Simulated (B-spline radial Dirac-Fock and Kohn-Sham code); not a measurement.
Scattering functions of Pu⁶⁰⁺

System: Pu⁶⁰⁺, [Ar] 3d10 4s2 4p4.

The run's input, task.json:

```json
{"items": [{
  "Z": 94,
  "q": 60,
  "cfg": [[1, 0, 2], [2, 0, 2], [2, 1, 6], [3, 0, 2], [3, 1, 6], [3, 2, 10], [4, 0, 2], [4, 1, 4]],
  "A": 244,
  "rrms": 5.8948,
  "do": ["scatter"],
  "s": [0.0, 0.08, 0.1, 0.12, 0.14, 0.16, 0.19, 0.23, 0.28, 0.33, 0.39, 0.46, 0.55, 0.65, 0.77, 0.92, 1.09, 1.3, 1.54, 1.83, 2.18, 2.59, 3.07],
  "pz": [0, 0.1, 0.14, 0.21, 0.29, 0.42, 0.6, 0.87, 1.2, 1.8, 2.6, 3.7, 5.2, 7.5, 11.0, 15.0, 22.0, 32.0, 45.0, 65.0, 93.0],
  "hv_scatter": [1000, 5000, 10000, 20000, 50000, 200000, 500000, 1000000]
}]}
```

Run with: `python xray_run.py task.json out`

The computed values come from a B-spline atomic structure program: configuration-average Dirac-Fock orbitals. f₀ is the Fourier transform of the spherical electron density, S the Waller-Hartree incoherent function, and s = sin θ/λ. The electron scattering factor follows from the Mott-Bethe formula f_e = 0.023934 Å⁻¹·(Z − f₀)/s².

```csv
s (Å⁻¹),f₀,S,f_e (Å)
0,34.000,0.000,–
0.08,33.954,0.047,224.554
0.1,33.928,0.074,143.776
0.12,33.896,0.106,99.897
0.14,33.859,0.144,73.439
0.16,33.816,0.188,56.267
0.19,33.742,0.264,39.951
0.23,33.623,0.385,27.317
0.28,33.443,0.566,18.487
0.33,33.232,0.777,13.356
0.39,32.936,1.069,9.609
0.46,32.536,1.457,6.952
0.55,31.944,2.019,4.910
0.65,31.194,2.712,3.558
0.77,30.186,3.608,2.576
0.92,28.803,4.784,1.844
1.09,27.133,6.131,1.347
1.3,25.023,7.748,0.977
1.54,22.679,9.480,0.720
1.83,20.084,11.381,0.528
2.18,17.391,13.405,0.386
2.59,14.801,15.450,0.283
3.07,12.346,17.508,0.207
```

f₀ starts at the number of electrons, 34, and has fallen to half at s ≈ 2.24 Å⁻¹. The sum of ⟨r²⟩ over the electrons is 0.9784 bohr². For an ion f_e diverges as s goes to zero, because of the net charge.
